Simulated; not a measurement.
Species: Pt2+. Configuration: [Xe] 4f14 5d8.

All-electron calculation, scalar-relativistic Kohn-Sham, r2SCAN, spin-unpolarised, spherical densities, finite nucleus; meta-GGA in the generalised Kohn-Sham scheme; Fermi nuclear charge, rms radius 5.427 fm. Program: a radial shooting solver on a logarithmic mesh with Libxc functionals.

Energy parts (hartree):
part                       energy
total                 -18410.6835
kinetic                20524.0921
electron-nucleus      -45685.6528
Hartree                 7105.0141
exchange-correlation    -354.1370

Orbitals (lengths in bohr, moments of r in powers of bohr; <r^-3> diverges for s and p1/2; r(90%) holds 90 % of the orbital's charge):
orbital  occ.  eigenvalue (hartree)   <1/r>  <r^-3>  r(90%)       <r^4>
1s          2             -2885.476   93.91       -  0.0313   4.525e-07
2s          2             -508.5735   22.03       -   0.112  0.00006663
2p          6             -440.8292   19.67   24240   0.106  0.00005373
3s          2             -120.4490   8.177       -   0.274    0.002409
3p          6             -100.6309   7.473    5533   0.281    0.002639
3d         10             -79.07986   7.030   689.8   0.264    0.002037
4s          2             -26.72118   3.488       -   0.595     0.05453
4p          6             -20.19364   3.158    1317   0.640     0.07273
4d         10             -12.21962   2.825   143.3   0.698      0.1021
4f         14              -3.37671   2.389   27.10   0.832      0.2217
5s          2              -4.58818   1.411       -    1.37       1.529
5p          6              -2.88102   1.199   214.3    1.60       2.852
5d          8              -0.95550  0.8437   13.14    2.37       13.78

The highest occupied level is 5d at -26.001 eV. Summed over all electrons, <r^2> = 42.15 bohr^2, which gives a Langevin (diamagnetic) susceptibility term of -33.4 x 10^-6 cm^3/mol. The density falls to 0.001 e/bohr^3 at r = 3.54 bohr. The electron density at the nucleus is 2.116e+06 e/bohr^3 (large components only).

Cost: the calculation behind this took 0.13 s on one thread (processor not recorded).
